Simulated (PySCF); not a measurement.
Calculation: PBE-D3(BJ)/def2-TZVP // B3LYP-D3(BJ)/def2-TZVP run with PySCF. All species are isolated molecules in the gas phase. 

Reference species (SMILES): `C=C=C=O` (neutral, multiplicity 1).

```json
{
  "dipole_moment": "2.32 D",
  "HOMO–LUMO gap": "1.93 eV"
}
```

Changed species: `C#CC=O`.

Problem. What does the change do to the dipole moment and HOMO–LUMO gap?

Solution. the dipole moment rises by 0.50 D, to 2.82 D; the HOMO–LUMO gap increases by 1.31 eV, to 3.24 eV.
